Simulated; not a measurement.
Consider the formal exchange of groups at the Si–B bond: `C[SiH2]B(C)C` + `CC=S` → `C[SiH2]CC=S` + `CBC`.

Program: an electronic-structure code. Geometries: PBE0-D4/def2-TZVP. ΔE: electronic, gas phase. CCSD(T)/CBS is the MP2 limit (def2-TZVPP, def2-QZVPP) plus CCSD(T) − MP2 in def2-TZVPP, frozen cores. Functionals use def2-TZVPP. B3LYP here is the variant with VWN-RPA as its local correlation; programs differ in this. One conformer a species, not always the lowest.

| level | ΔE (kJ/mol) | difference from CCSD(T)/CBS |
| --- | --- | --- |
| PBE-D4 | -19.6 | 6.7 |
| r2SCAN-D4 | -26.7 | -0.4 |
| PBE0-D4 | -22.3 | 4.0 |
| B3LYP-D4 | -26.7 | -0.4 |
| ωB97X-V | -25.0 | 1.3 |
| ωB97M-V | -29.7 | -3.4 |
| B2PLYP | -28.5 | -2.2 |
| PBE | -18.7 | 7.6 |
| r2SCAN | -26.5 | -0.2 |
| PBE0 | -21.5 | 4.8 |
| B3LYP | -25.0 | 1.3 |
| HF/def2-TZVPP | -30.2 | -3.9 |
| MP2/def2-TZVPP | -34.5 | -8.2 |
| SCS-MP2/def2-TZVPP | -32.0 | -5.7 |
| CCSD/def2-TZVPP | -25.3 | 1.0 |
| CCSD(T)/def2-TZVPP | -25.5 | 0.8 |
| HF/def2-QZVPP | -30.7 | -4.4 |
| MP2/def2-QZVPP | -35.1 | -8.8 |
| SCS-MP2/def2-QZVPP | -32.5 | -6.2 |
| HF/CBS(def2) | -30.8 | -4.5 |
| MP2/CBS(def2) | -35.2 | -8.9 |
| CCSD/CBS(def2) | -26.1 | 0.2 |
| CCSD(T)/CBS | -26.3 | 0 |

Largest T1 diagnostic among the species: 0.016.

CCSD(T)/CBS has its own doubt, a few kJ/mol and more with outer-core shells, so smaller differences from it don't rank the levels.

Wall-clock times of runs on species here (7 to 16 atoms): PBE-D4/def2-TZVPP single point (4 runs), 1 to 3 s each; B3LYP-D4/def2-TZVPP single point (4 runs), 1.3 to 6 s each; MP2/def2-QZVPP single point (4 runs), 7 to 34 s each; CCSD(T)/def2-TZVPP single point (4 runs), 10 s to 16 min each. They ran on 2 to 4 threads of Arm Neoverse V1 or Arm Neoverse V2 (where recorded). Some hosts were shared with other jobs. The program was a development build.
